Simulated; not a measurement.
C2H6BN can be A, `BN=CC`, or B, `B/C=N/C`.

Gas-phase electronic energies from the program, PBE0-D4/def2-TZVP geometries. CCSD(T)/CBS adds triple-zeta CCSD(T) − MP2 to the extrapolated MP2 energy (def2 sets, frozen cores). Functionals use def2-TZVPP. B3LYP here is the variant with VWN-RPA as its local correlation; programs differ in this.

(1) Which isomer does CCSD(T)/CBS put lower? Give the gap. (Best estimate.)

(2) Give E(B) − E(A) in kcal/mol with B3LYP, B2PLYP, HF/def2-TZVPP, B3LYP-D4, r2SCAN-D4, CCSD/def2-TZVPP, PBE0-D4. (Estimate.)

(3) Does the order hold for the free energy at 298.15 K (harmonic terms from PBE0-D4)? (Best estimate.)

Largest T1 diagnostic: 0.015.

Answers

(1) Computed: A, by 36.1 kcal/mol.

(2) The calculation gave: B3LYP 38.6, B2PLYP 37.5, HF/def2-TZVPP 33.1, B3LYP-D4 38.5, r2SCAN-D4 39.7, CCSD/def2-TZVPP 35.4, PBE0-D4 38.8. None reverses the order clearly.

(3) The calculation gave: Yes: G(B) − G(A) = +35.3 kcal/mol.

Leaving LDA and LC-ωPBE aside and taking each functional with its dispersion term where it has one, the values, not all of them listed here, spread over 3.8 kcal/mol, from ωB97X-V to PBE-D4. LDA lies +3.8 kcal/mol from PBE without D4. From r2SCAN to r2SCAN0 (25 % exact exchange), in def2-TZVPP and without D4, E(B) − E(A) moves by −0.8 kcal/mol.

Wall-clock times of runs on species here (10 atoms): PBE0-D4/def2-TZVPP single point (2 runs), 2 s each; B3LYP-D4/def2-TZVPP single point (2 runs), 3.3 to 3.6 s each; wB97X-V/def2-TZVPP single point (2 runs), 6.5 s each; PBE0-D4/def2-TZVP vibrational analysis (2 runs), 92 s to 1.7 min each. They ran on 2 threads of Arm Neoverse V2. The hosts were shared with other jobs. The program was a development build.
